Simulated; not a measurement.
Reaction (redistribution): `B[SiH](Cl)Br` + `O[SiH2][SiH3]` → `Cl[SiH2]Br` + `B[SiH2][SiH2]O`

Gas-phase electronic energies from the program, PBE0-D4/def2-TZVP geometries. CCSD(T)/CBS is the MP2 limit (def2-TZVPP, def2-QZVPP) plus CCSD(T) − MP2 in def2-TZVPP, frozen cores. For Br outer-core shells are correlated without core-valence functions, which leaves a few kJ/mol of doubt a bond. Scalar relativity is left out up to krypton. Each species was taken in one conformer, which may not be the lowest. Close contacts that the SMILES don't draw, and that count in the energies: Br···B 2.50 Å in `B[SiH](Cl)Br`.

`B[SiH](Cl)Br`:

```xyz
7

B     0.745   -0.878    0.110
Si   -0.168    0.832   -0.082
Cl   -0.828    1.912    1.516
Br   -1.645   -0.833   -0.626
H     1.306   -1.338   -0.836
H     0.689   -1.443    1.157
H    -0.100    1.749   -1.238
```

`O[SiH2][SiH3]`:

Cartesian coordinates in Å:
```
O -1.477 1.452 0.030
Si 0.095 0.989 0.253
Si 0.401 -1.318 -0.049
H -1.877 1.269 -0.821
H 1.010 1.713 -0.678
H 0.430 1.384 1.644
H 1.840 -1.667 0.111
H -0.026 -1.716 -1.421
H -0.395 -2.105 0.932
```

`Cl[SiH2]Br`:

Cartesian coordinates in Å:
```
Cl 0.657 -1.103 1.507
Si -0.111 -0.080 -0.083
Br 0.819 1.916 -0.235
H -1.560 0.098 0.129
H 0.196 -0.830 -1.316
```

`B[SiH2][SiH2]O`:

```xyz
11

B     1.074    1.695   -0.995
Si   -0.237    0.198   -0.999
Si   -0.257   -0.639    1.212
O    -1.291   -1.919    1.369
H     2.240    1.491   -1.161
H     0.734    2.812   -0.738
H    -1.632    0.594   -1.344
H     0.160   -0.947   -1.871
H    -0.749    0.387    2.164
H     1.134   -1.017    1.594
H    -1.175   -2.656    0.769
```

```
         species  CCSD(T)/CBS(def2) energy (Eh)
  `B[SiH](Cl)Br`                    -3348.83268
 `O[SiH2][SiH3]`                     -656.96789
    `Cl[SiH2]Br`                    -3323.46904
`B[SiH2][SiH2]O`                     -682.33401
```

Work out ΔE.

ΔE = (-3323.46904) + (-682.33401) − (-3348.83268) − (-656.96789) = -0.00248 Eh = -6.5 kJ/mol.

What do rigid-rotor, harmonic-oscillator terms from PBE0-D4/def2-TZVP frequencies (298.15 K, 1 bar) make of the CCSD(T)/CBS value? (Estimate.)

The program gave: ΔZPE = 0.0 kJ/mol, ΔH = -6.5 kJ/mol, ΔS = 6 J/(mol·K), ΔG = -8.3 kJ/mol. Modes under 50 cm⁻¹ make the entropy rough.

Largest T1 diagnostic among the species: 0.014.

In def2-TZVPP, CCSD(T) changes the Hartree–Fock value by +26.9 kJ/mol (the triples alone add +4.9 kJ/mol) and MP2 changes it by +29.5 kJ/mol. From BLYP to BHLYP (50 % exact exchange), in def2-TZVPP and without D4, ΔE moves by −10.8 kJ/mol. Leaving LDA and LC-ωPBE aside and taking each functional with its dispersion term where it has one, the values, not all of them listed here, spread over 19.4 kJ/mol, from BHLYP-D4 to PBE-D4. LDA lies +11.3 kJ/mol from PBE without D4.

Wall times of runs on species here (5 to 11 atoms): PBE-D4/def2-TZVPP single point (4 runs), 2 to 4.1 s each on 2 threads; PBE0-D4/def2-TZVPP single point (4 runs), 2.1 to 6 s each on 2 threads; LC-wPBE/def2-TZVPP single point (2 runs), 3.3 to 4.3 s each on 2 threads; MP2/def2-QZVPP single point (4 runs), 11 to 41 s each on 2 threads; CCSD(T)/def2-TZVPP single point (4 runs), 2.4 s to 10 min each on 2 threads, plus one NVIDIA H100 GPU for one of the runs; PBE0-D4/def2-TZVP vibrational analysis (4 runs), 38 s to 3.8 min each on 2 threads. They ran on various AMD EPYC and Arm Neoverse processors (where recorded). Some hosts and some GPUs were shared with other jobs. The program was a development build.
